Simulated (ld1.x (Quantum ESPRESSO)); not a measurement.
## Pseudopotential generation for Yb: ultrasoft, LDA (PZ), scalar-relativistic.

ld1.x (Quantum ESPRESSO) 7.5 input, shortened:

```
&input
   title='Yb', zed=70., rel=1, dft='PZ', iswitch=3,
   config='[Xe] 4f14 5d0 6s2 6p0'
 /
 &inputp
   pseudotype=3, tm=.true., lloc=-2, rcloc=1.30,
   nlcc=.false.
 /
8
6S  1  0   2.00   0.00  2.40  3.20  0.0
6S  1  0   0.00   1.30  2.40  3.20  0.0
5P  2  1   6.00   0.00  2.30  2.90  0.0
6P  3  1   0.00   0.00  2.30  2.90  0.0
5D  3  2   0.00   0.00  3.65  4.05  0.0
5D  3  2   0.00   0.95  3.65  4.05  0.0
4F  4  3  14.00   0.00  0.90  1.20  0.0
4F  4  3   0.00   4.95  0.90  1.20  0.0
 &test
   configts(1)='4f14 5p6 5d0 6s2 6p0'
 /
```

All-electron outer shells of the reference configuration (LDA (PZ), scalar-relativistic, ld1.x):

```json
{"shell": "4d", "level (eV)": "-177.78", "outermost node (bohr)": "0.24", "outermost maximum (bohr)": "0.49"}
{"shell": "5s", "level (eV)": "-55.09", "outermost node (bohr)": "0.58", "outermost maximum (bohr)": "1.07"}
{"shell": "5p", "level (eV)": "-27.58", "outermost node (bohr)": "0.62", "outermost maximum (bohr)": "1.24"}
{"shell": "6s", "level (eV)": "-4.08", "outermost node (bohr)": "1.46", "outermost maximum (bohr)": "3.20"}
{"shell": "4f", "level (eV)": "-3.24", "outermost node (bohr)": "–", "outermost maximum (bohr)": "0.49"}
{"shell": "6p", "level (eV)": "-1.16", "outermost node (bohr)": "1.81", "outermost maximum (bohr)": "4.66"}
{"shell": "5d", "level (eV)": "-0.83", "outermost node (bohr)": "0.70", "outermost maximum (bohr)": "2.12"}
```

**Question.** Does the generator finish with these settings?

**Answer.** No. ld1.x (Quantum ESPRESSO) 7.5 stopped with "run_pseudo: Errors in PS-KS equation": the pseudo-atom solver did not find the valence states with the expected number of nodes, which is the usual sign of a ghost state. Before that it printed "Warning: n=1, l=0 expected 0 nodes, found 1".

Timing: the run behind this lasted 0.95 s of wall time on one thread (processor not recorded).
